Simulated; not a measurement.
Species: Tb+. Configuration: [Kr] 4d10 4f10 5s1 5p6 6s1 (not the ground configuration). Calculated with a radial shooting solver on a logarithmic mesh with Libxc functionals: Dirac Kohn-Sham, LDA (Slater exchange, Perdew-Zunger correlation), spin-unpolarised, spherical densities, finite nucleus; open shells fill j = l - 1/2 first; Fermi nuclear charge, rms radius 5.06 fm.

Normalised radial functions P(r) = r R(r) (large component), r in bohr:

r,4d5/2,5s1/2,5p1/2
0.00122,0.0000,0.0518,0.0039
0.001667,0.0000,0.0659,0.0056
0.00226,0.0001,0.0825,0.0082
0.003062,0.0002,0.1015,0.0122
0.00415,0.0004,0.1220,0.0182
0.00567,0.0009,0.1421,0.0279
0.007684,0.0022,0.1567,0.0422
0.01041,0.0051,0.1594,0.0634
0.01411,0.0116,0.1408,0.0934
0.01928,0.0263,0.0887,0.1336
0.02613,0.0562,0.0000,0.1778
0.03542,0.1143,-0.1166,0.2141
0.048,0.2179,-0.2229,0.2169
0.06557,0.3857,-0.2485,0.1491
0.08887,0.5952,-0.1220,-0.0053
0.1204,0.7722,0.1384,-0.2055
0.1632,0.7579,0.3548,-0.3191
0.223,0.3687,0.2587,-0.1820
0.3022,-0.3625,-0.1783,0.1842
0.4096,-1.1038,-0.5346,0.4680
0.5551,-1.3978,-0.3146,0.3096
0.7584,-1.1165,0.4074,-0.2726
1.028,-0.6041,0.9566,-0.8021
1.393,-0.2165,0.9500,-0.9279
1.888,-0.0477,0.5700,-0.6770
2.579,-0.0054,0.2056,-0.3220
3.495,-0.0003,0.0439,-0.0998
4.737,0.0000,0.0047,-0.0179
6.42,0.0000,0.0002,-0.0016
8.771,0.0000,0.0000,0.0000
11.89,0.0000,0.0000,0.0000

4d5/2: eigenvalue -148.28 eV, 1 radial node at r = 0.263 bohr, <r> = 0.631 bohr, 90 % of the charge inside 0.951 bohr. 5s1/2: eigenvalue -53.981 eV, 4 radial nodes at r = 0.0261, 0.104, 0.271, 0.643 bohr, <r> = 1.33 bohr, 90 % of the charge inside 1.93 bohr. 5p1/2: eigenvalue -34.644 eV, 3 radial nodes at r = 0.0881, 0.263, 0.665 bohr, <r> = 1.51 bohr, 90 % of the charge inside 2.22 bohr.

Timing: the calculation behind this needed 0.16 s of wall time on one thread of Arm Neoverse V2. The host was shared with other jobs, which can slow a run.
